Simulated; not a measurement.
Born–Oppenheimer molecular dynamics of BClFH₂N (6 atoms, charge 0, multiplicity 1). It starts from a relaxed structure.

Level of theory: RKS B3LYP/def2-SVPD.

```
ensemble                      : NVE (velocity Verlet)
time step                     : 2 fs
steps asked                   : 40
starting velocities drawn for : 1000 K
seed                          : 306233
```

First frame:

```xyz
6
Properties=species:S:1:pos:R:3
B 0.021 -0.011 0.080
N 0.015 0.001 1.470
H -0.843 -0.072 2.001
H 0.855 0.083 2.023
Cl 1.541 0.120 -0.846
F -1.121 -0.121 -0.608
```

(1) What does the run give?

(2) What happens to the structure?

(3) How do temperature and energy run in time?

## Answers

(1) The run went to its last step.

```yaml
steps_done: 40
time_covered: 80 fs
mean_temperature_over_the_second_half: 474 K
spread_of_the_potential_energy_over_the_second_half: 13.9 meV per atom
mean_potential_energy_of_the_second_half_above_the_start: 48.9 meV per atom
```

The conserved energy wandered by up to 5.9 meV per atom (net 4.0 meV per atom), which is poor conservation. Over the second half the temperature averaged 0.47 of the 1000 K drawn at the start: a run that starts near a minimum puts about half its kinetic energy into the potential. A step of 2 fs is long for free X–H stretches (periods near 10 fs) and can bias their spread and the temperature. A run of 0.08 ps of so small a system gives no equilibrium averages.

(2) The same pairs are bonded in the first frame and the last. Pairs count as bonded within 1.25 times the sum of covalent radii (0.12 Å more for H–H). This is one draw of velocities; another would differ in detail.

(3) 
```json
{"time (fs)": "0", "T (K)": "1000", "potential energy less start (eV)": "0.000", "conserved less start (meV/atom)": "0.00"}
{"time (fs)": "6", "T (K)": "412", "potential energy less start (eV)": "0.338", "conserved less start (meV/atom)": "5.68"}
{"time (fs)": "12", "T (K)": "496", "potential energy less start (eV)": "0.276", "conserved less start (meV/atom)": "2.53"}
{"time (fs)": "18", "T (K)": "194", "potential energy less start (eV)": "0.438", "conserved less start (meV/atom)": "3.58"}
{"time (fs)": "24", "T (K)": "628", "potential energy less start (eV)": "0.216", "conserved less start (meV/atom)": "3.92"}
{"time (fs)": "30", "T (K)": "453", "potential energy less start (eV)": "0.301", "conserved less start (meV/atom)": "2.98"}
{"time (fs)": "36", "T (K)": "606", "potential energy less start (eV)": "0.227", "conserved less start (meV/atom)": "3.79"}
{"time (fs)": "42", "T (K)": "327", "potential energy less start (eV)": "0.371", "conserved less start (meV/atom)": "3.81"}
{"time (fs)": "48", "T (K)": "601", "potential energy less start (eV)": "0.224", "conserved less start (meV/atom)": "2.98"}
{"time (fs)": "54", "T (K)": "446", "potential energy less start (eV)": "0.317", "conserved less start (meV/atom)": "5.09"}
{"time (fs)": "60", "T (K)": "802", "potential energy less start (eV)": "0.109", "conserved less start (meV/atom)": "1.05"}
{"time (fs)": "66", "T (K)": "349", "potential energy less start (eV)": "0.364", "conserved less start (meV/atom)": "4.51"}
{"time (fs)": "72", "T (K)": "525", "potential energy less start (eV)": "0.261", "conserved less start (meV/atom)": "2.49"}
{"time (fs)": "78", "T (K)": "260", "potential energy less start (eV)": "0.405", "conserved less start (meV/atom)": "3.80"}
```

Run time: 51 s on 2 threads of Intel(R) Xeon(R) Platinum 8488C (Sapphire Rapids), on a shared host, peak memory 0.22 GiB.
